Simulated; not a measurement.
Values are calculated unless marked as measured or tabulated.
All-electron atom: Mo4+ in [Ar] 3d10 4s1 4p6 4d2 4f1 (not the ground configuration). Level of theory: scalar-relativistic Kohn-Sham, LDA (Slater exchange, Perdew-Wang correlation), spin-polarised, spherical densities, finite nucleus; open shells are filled with parallel spins first (spin-orbit coupling, left out, can overturn this in heavy ions); Fermi nuclear charge, rms radius 4.4091 fm (a radial shooting solver on a logarithmic mesh with Libxc functionals).

Normalised radial functions P(r) = r R(r), r in bohr:

```
   r/bohr * 3d down, o 4s down (the largest magnitude, 1.56, reaches the edge; | marks zero, & curves that meet)
 0.005701                             *  o
 0.006531                             *  o
 0.007543                             *  o
 0.008711                             *  o
 0.009981                             *   o
  0.01153                             *   o
  0.01331                             *   o
  0.01525                             *   o
  0.01761                             *   o
  0.02034                             *   o
   0.0233                             *   o
  0.02691                             *  o
  0.03108                             |* o
  0.03561                             |*o
  0.04113                             |&
   0.0475                            o| *
  0.05441                           o | *
  0.06284                         o   |  *
  0.07258                        o    |   *
  0.08315                       o     |     *
  0.09603                      o      |       *
   0.1109                      o      |         *
   0.1281                       o     |           *
   0.1467                         o   |              *
   0.1695                            o|                 *
   0.1957                             | o                  *
   0.2242                             |    o                  *
    0.259                             |        o                *
   0.2991                             |         o                *
   0.3426                             |          o               *
   0.3957                             |        o                *
    0.457                             |   o                  *
   0.5236                            o|                   *
   0.6046                      o      |                *
   0.6983                o            |            *
      0.8            o                |        *
   0.9239          o                  |     *
    1.067          o                  |  *
    1.222            o                | *
    1.412                o            |*
     1.63                    o        *
    1.868                       o     *
    2.157                          o  *
    2.491                           o *
    2.877                            o*
    3.297                             &
    3.807                             &
    4.397                             &
    5.037                             &
    5.818                             &
    6.719                             &
    7.697                             &
     8.89                             &
```

3d down: eigenvalue -280.03 eV, 0 radial nodes, <r> = 0.414 bohr, 90 % of the charge inside 0.662 bohr. 4s down (empty): eigenvalue -116.80 eV, 3 radial nodes at r = 0.0446, 0.180, 0.512 bohr, <r> = 1.07 bohr, 90 % of the charge inside 1.55 bohr.

Cost: the run behind this took 0.22 s on one thread (processor not recorded).
